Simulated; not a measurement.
`C[O][Al]([OH])[Br]` + `O[SiH2]N[SiH3]` → `CN([SiH3])[SiH2]O` + `[OH][Al]([OH])[Br]`  (substitution at a C–O bond)

Program: an electronic-structure code. Geometries: PBE0-D4/def2-TZVP. ΔE: electronic, gas phase. CCSD(T)/CBS is the MP2 limit (def2-TZVPP, def2-QZVPP) plus CCSD(T) − MP2 in def2-TZVPP, frozen cores. Functionals use def2-TZVPP. For Br outer-core shells are correlated without core-valence functions, which leaves a few kJ/mol of doubt a bond. Scalar relativity is left out up to krypton. Each species was taken in one conformer, which may not be the lowest.

`C[O][Al]([OH])[Br]`:

Cartesian coordinates in Å:
```
C -0.068 1.415 0.964
O -0.507 0.171 0.499
Al 0.021 -0.943 -0.624
O -0.868 -2.351 -0.851
Br 1.897 -0.548 -1.805
H 0.853 1.745 0.469
H -0.841 2.170 0.791
H 0.122 1.363 2.041
H -0.609 -3.021 -1.482
```

`O[SiH2]N[SiH3]`:

Z-matrix (Å, degrees):
```
Si
N 1 1.720
O 1 1.645 2 114.4
H 1 1.488 2 105.6 3 -122.3
H 1 1.478 2 110.6 3 115.9
Si 2 1.729 1 127.5 3 -69.6
H 2 1.010 1 115.6 3 108.0
H 3 0.958 1 117.8 2 -59.6
H 6 1.484 2 106.8 1 -9.4
H 6 1.489 2 112.5 1 110.3
H 6 1.488 2 111.1 1 -129.3
```

`CN([SiH3])[SiH2]O`:

```xyz
14

C     0.088   -1.491    0.475
N    -0.102   -0.200   -0.181
Si    0.653   -0.016   -1.727
Si   -0.862    1.080    0.678
O     0.118    1.980    1.650
H    -0.604   -1.601    1.315
H     1.107   -1.618    0.859
H    -0.112   -2.316   -0.217
H     0.144   -1.058   -2.663
H     0.342    1.339   -2.244
H     2.131   -0.190   -1.640
H    -1.392    2.048   -0.303
H    -1.915    0.443    1.517
H     0.404    1.600    2.482
```

`[OH][Al]([OH])[Br]`:

Z-matrix (Å, degrees):
```
Al
O 1 1.680
Br 1 2.252 2 120.9
O 1 1.680 2 118.2 3 180.0
H 2 0.956 1 122.6 3 0.0
H 4 0.956 1 122.6 2 180.0
```

Problem. Is it downhill or uphill in electronic energy at CCSD(T)/CBS, and by how much? (Estimate.)

Solution. The program gave: Downhill: ΔE = -17.9 kJ/mol.

Problem. What do these levels give: PBE-D4, PBE0-D4, ωB97X-V, ωB97M-V, B2PLYP, HF/def2-TZVPP, CCSD/def2-TZVPP, CCSD(T)/def2-TZVPP, HF/def2-QZVPP, SCS-MP2/def2-QZVPP, HF/CBS(def2), CCSD/CBS(def2)? (An estimate is asked.)

Solution. The calculation gave: PBE-D4 -18.3, PBE0-D4 -17.1, ωB97X-V -13.6, ωB97M-V -15.8, B2PLYP -12.1, HF/def2-TZVPP 1.1, CCSD/def2-TZVPP -14.9, CCSD(T)/def2-TZVPP -17.4, HF/def2-QZVPP 1.4, SCS-MP2/def2-QZVPP -16.6, HF/CBS(def2) 1.5, CCSD/CBS(def2) -15.3 kJ/mol.

Largest T1 diagnostic among the species: 0.011.

In def2-TZVPP, CCSD(T) changes the Hartree–Fock value by −18.5 kJ/mol (the triples alone add −2.6 kJ/mol) and MP2 changes it by −22.7 kJ/mol. The D4 term adds −5.7 kJ/mol with B3LYP and −3.1 kJ/mol with PBE0; it sums over pairs of atoms, weighted by their polarisabilities, and B3LYP, whose exchange is more repulsive, gets the larger term.

B3LYP here is the variant with VWN-RPA as its local correlation; programs differ in this.

Wall times of runs on species here (6 to 14 atoms): PBE-D4/def2-TZVPP single point (4 runs), 1.9 to 7 s each on 2 to 4 threads, plus one NVIDIA H100 GPU for one of the runs; wB97X-V/def2-TZVPP single point (4 runs), 5.5 to 9.5 s each on 2 to 4 threads, plus one NVIDIA H100 GPU for one of the runs; B97M-V/def2-TZVPP single point (2 runs), 6.5 to 7.5 s each on 2 to 4 threads; MP2/def2-QZVPP single point (4 runs), 13 to 16 s each on 2 to 4 threads, plus one NVIDIA H100 GPU for one of the runs; PBE0-D4/def2-TZVP relaxation (4 runs), 22 s to 1.9 min each on 2 to 4 threads, plus one NVIDIA H100 GPU for one of the runs; PBE0-D4/def2-TZVP vibrational analysis (2 runs), 88 s to 1.9 min each on 2 to 4 threads. They ran on various AMD EPYC, Arm Neoverse and Intel Xeon processors (where recorded). Some hosts and some GPUs were shared with other jobs. The program was a development build.
